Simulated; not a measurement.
Clusters of 9 atoms, capped: PBE-D4/def2-SVP single points on relaxed structures, gas phase. Each cluster is the lowest isomer that a short search found in that spin, judged at the geometry's level, and lower ones may exist. Core potentials for Sn, no spin–orbit coupling. HOMO and LUMO are taken over both spins. Singlets are spin-restricted. The structures are stationary points that may keep the symmetry of their start.

| species | atoms | state | geometry | HOMO (eV) | LUMO (eV) | gap (eV) | lowest of the spins relaxed | point group (within 0.1 Å) |
| --- | --- | --- | --- | --- | --- | --- | --- | --- |
| Ga3Cl6⁺ | 9 | singlet | PBE-D4/def2-SVP | -11.80 | -7.84 | 3.96 | – | Cs |
| B3H6 | 9 | doublet | PBE-D4/def2-TZVP | -4.94 | -3.72 | 1.22 | – | C2v |
| Sn5Cl4⁺ | 9 | doublet | PBE-D4/def2-SVP | -8.55 | -8.05 | 0.50 | doublet, of doublet/quartet | – |
| Ga4F5⁺ | 9 | singlet | PBE0-D4/def2-SVP | -11.20 | -6.88 | 4.32 | – | C3v |
| C4H5⁺ | 9 | singlet | PBE-D4/def2-SVP | -14.34 | -8.46 | 5.88 | – | – |
| Ga3H6⁺ | 9 | singlet | PBE0-D4/def2-SVP | -11.65 | -7.84 | 3.81 | – | Cs |
| Ge5H4⁺ | 9 | doublet | r2SCAN-D4/def2-SVP | -9.82 | -9.22 | 0.60 | – | – |
| Mg3H6 | 9 | singlet | r2SCAN-D4/def2-TZVP | -6.18 | -2.49 | 3.68 | – | C2v |

The gap (eV) runs from 0.50 (Sn5Cl4⁺) to 5.88 (C4H5⁺).

Timing: 25 of the runs behind this (inputs of 9 atoms) took 0.4 s to 4.8 min of wall time each (median 6 s), on 4 threads of various Arm Neoverse and Intel Xeon processors. Of these: PBE-D4/def2-SVP single point (9 runs), 0.4 to 6 s each; r2SCAN-D4/def2-SVP relaxation, 4.8 min. Each time covers all that its run computed. The hosts were shared, and the program was a development build.
